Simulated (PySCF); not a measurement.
A PySCF script (with the pyscf-properties extension) for the NMR shieldings of `C=[CH][Ge@@H]([F])[C](Cl)(Cl)CCl`, C4H6Cl3FGe, on a GFN2-xTB geometry:

```python
import basis_set_exchange as bse
import numpy as np
from pyscf import gto, dft
from pyscf.prop import nmr

atoms = """
C     3.092850   -0.536818    0.204748
C     1.868095   -0.919196   -0.114659
Ge    0.488374    0.290980   -0.803210
F    -0.046572   -0.382939   -2.350190
C    -1.248163    0.263271    0.239809
Cl   -1.104161    1.563702    1.441274
Cl   -1.328289   -1.293304    1.081547
C    -2.471068    0.464544   -0.607987
Cl   -3.968377    0.468944    0.359935
H     3.827352   -1.235495    0.576391
H     3.413441    0.489225    0.111478
H     1.561947   -1.952306   -0.009662
H     0.870590    1.705384   -1.196509
H    -2.549960   -0.343285   -1.337558
H    -2.410472    1.425282   -1.122974
"""
names = dict.fromkeys(["C", "Ge", "F", "Cl", "H"], "pcSseg-1")
basis = {el: gto.basis.parse(bse.get_basis(n, elements=[el], fmt="nwchem")) for el, n in names.items()}
mol = gto.M(atom=atoms, basis=basis, charge=0, verbose=0)
mf = dft.RKS(mol, xc="PBE0")
mf.grids.level = 2
mf.grids.alignment = dft.numint.BLKSIZE   # the property module wants whole blocks of grid points
mf.conv_tol = 1e-9
mf.kernel()

calc = nmr.RKS(mf)   # GIAO
C = mf.mo_coeff
Co = C[:, mf.mo_occ > 0]
resp = mf.gen_response(singlet=True, hermi=2)
def vind(x):   # induced exchange potential for any number of trial vectors
    d = np.einsum("pi,xij,qj->xpq", C, 2 * x.reshape(-1, C.shape[1], Co.shape[1]), Co, optimize=True)
    return np.einsum("xpq,pi,qj->xij", resp(d - d.transpose(0, 2, 1)), C, Co, optimize=True).ravel()
mo1, _ = nmr.rhf.solve_mo1(calc, with_cphf=vind)
sigma = calc.kernel(mo1)
for i, s in enumerate(sigma):   # ppm
    print("%2d %-2s %9.2f" % (i, mol.atom_pure_symbol(i), np.trace(s) / 3))
```

**Question.** What are the results?

**Answer.** 
```
 0 C      41.20
 1 C      46.92
 2 Ge   1311.46
 3 F     382.15
 4 C      96.44
 5 Cl    677.55
 6 Cl    672.16
 7 C     123.51
 8 Cl    875.43
 9 H      24.87
10 H      25.34
11 H      24.79
12 H      25.92
13 H      27.25
14 H      27.58
```

These numbers come from an equivalent density-fitted implementation of the same equations, which agrees with the script to about 0.01 ppm for H and up to a few tenths of a ppm for heavy atoms, so last digits may differ.

Relativistic effects, spin–orbit coupling among them, are left out; they matter for Ge and for the light atoms bonded to it.

Size and cost of the density-fitted run: 228 basis functions, 97 s wall time on 1 thread of an Arm Neoverse N1, shared host; peak memory 1 GiB.
